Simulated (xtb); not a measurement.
ClCrO2, charge +3, singlet, geometry from GFN2-xTB of the parent state (such geometries of metal compounds can be far from the true shape) (the multiplicity is a formal guess).

Here is a job for xtb.
```
$ xtb mol.xyz --gfn 2 --chrg 3 --uhf 0 --json

# file mol.xyz
4

Cr     0.30551309    -0.01734383     0.39439997
O      1.49897309    -0.68849015    -0.32476441
O     -0.54284806    -0.99267836     1.24350979
Cl    -0.88125379     0.81562353    -0.98915073
```

Task: Estimate the HOMO-LUMO gap that GFN2-xTB in xtb returns for this input.

Result: 0.32 eV

Task: What partial charges in atom order does GFN2-xTB give?

Result: Cr1 1.02, O2 0.43, O3 0.43, Cl4 1.12

Task: Give the total energy at the level GFN2-xTB.

Result: -12.1210 Eh
